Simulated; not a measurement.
Results of a calculation; reference values are marked as such.
Species: the strontium ion Sr2+. Configuration: [Kr].

Code: a radial shooting solver on a logarithmic mesh with Libxc functionals. Model: Dirac Kohn-Sham, LDA (Slater exchange, Perdew-Wang correlation), spin-unpolarised, spherical densities, finite nucleus; Fermi nuclear charge, rms radius 4.224 fm.

Energy parts (hartree):
| part | energy |
|---|---|
| total | -3175.45523 |
| kinetic | 3269.91577 |
| electron-nucleus | -7648.10757 |
| Hartree | 1303.76275 |
| exchange-correlation | -101.02618 |

Orbitals (lengths in bohr, moments of r in powers of bohr; <r^-3> diverges for s and p1/2; r(90%) holds 90 % of the orbital's charge):
orbital	occ.	eigenvalue (hartree)	r(90%)	<r^4>	<r^-3>
1s1/2	2	-585.0619	0.0702	0.00001107	-
2s1/2	2	-79.67632	0.267	0.002130	-
2p1/2	2	-72.61747	0.242	0.001439	-
2p3/2	4	-70.10815	0.247	0.001578	1710
3s1/2	2	-12.74101	0.732	0.1224	-
3p1/2	2	-10.17646	0.749	0.1334	-
3p3/2	4	-9.79088	0.764	0.1449	265.6
3d3/2	4	-5.27054	0.806	0.1847	36.28
3d5/2	6	-5.20318	0.811	0.1900	34.89
4s1/2	2	-2.01536	1.98	6.614	-
4p1/2	2	-1.37690	2.28	11.54	-
4p3/2	4	-1.33253	2.33	12.53	30.63
4d3/2	0	-0.49420	3.75	83.26	1.789
4d5/2	0	-0.49100	3.77	85.13	1.719
4f5/2	0	-0.13919	11.0	6018	0.008516
4f7/2	0	-0.13918	11.0	6019	0.008512
5s1/2	0	-0.49807	4.99	265.9	-
5p1/2	0	-0.35997	6.02	558.8	-
5p3/2	0	-0.35328	6.11	595.4	4.653

The highest occupied level is 4p3/2 at -36.260 eV. The density falls to 0.001 e/bohr^3 at r = 3.33 bohr. The electron density at the nucleus is 6.069e+04 e/bohr^3. Summed over all electrons, <r^2> = 26.23 bohr^2, which gives a Langevin (diamagnetic) susceptibility term of -20.8 x 10^-6 cm^3/mol.

The calculation behind this took 0.15 s (wall time) on one thread (processor not recorded).
